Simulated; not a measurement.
C13H14O2S, SMILES CCc1ccc2cccc(S(C)(=O)=O)c2c1. Atoms are numbered in the order given.

```xyz
30

C      4.0081    -1.9466     0.5395
C      3.3529    -1.3880    -0.7335
C      2.4116    -0.2420    -0.4432
C      2.9277     1.0703    -0.2271
C      2.0882     2.1248     0.0855
C      0.6811     1.9304     0.2056
C     -0.1974     3.0055     0.5261
C     -1.5625     2.8005     0.6390
C     -2.1066     1.5058     0.4351
C     -1.2750     0.4393     0.1199
S     -1.9343    -1.2288    -0.1424
C     -3.7247    -1.0916     0.0950
O     -1.4180    -2.1035     0.9386
O     -1.7110    -1.5962    -1.5620
C      0.1456     0.6069    -0.0078
C      1.0410    -0.4536    -0.3313
H      3.2410    -2.3305     1.2418
H      4.7031    -2.7768     0.3008
H      4.5843    -1.1627     1.0726
H      4.1426    -1.0449    -1.4362
H      2.7970    -2.1962    -1.2516
H      4.0124     1.2407    -0.3181
H      2.4950     3.1357     0.2437
H      0.2312     4.0073     0.6838
H     -2.2347     3.6350     0.8874
H     -3.1916     1.3675     0.5316
H     -4.1609    -0.4149    -0.6611
H     -3.9515    -0.7790     1.1297
H     -4.0687    -2.1288    -0.0757
H      0.6409    -1.4626    -0.4997
```

Coordinates come from a PBE-D3(BJ)/def2-SVP optimisation. This is a generated structure with no PubChem entry under its InChIKey; it may be hypothetical. The values are those of a single conformer.

Computed with PBE-D3(BJ)/def2-SVP run with an electronic-structure code.

Each state was relaxed at this level (stationary points, no frequency check), unrestricted for open shells, gas phase, no zero-point terms. λ is the four-point inner reorganisation energy.

Computed ionisation, attachment and triplet energies that can be given, with their reorganisation energies:
```
quantity           at the neutral's geometry (eV)  adiabatic (eV)  at the other state's geometry (eV)  relaxation of that state (meV)  relaxation of the neutral (meV)  λ (meV)
-----------------  ------------------------------  --------------  ----------------------------------  ------------------------------  -------------------------------  -------
ionisation energy                            7.79            7.69                                7.58                             106                              110      215
T1 energy                                    2.83            2.49                                2.18                             339                              306      646
```
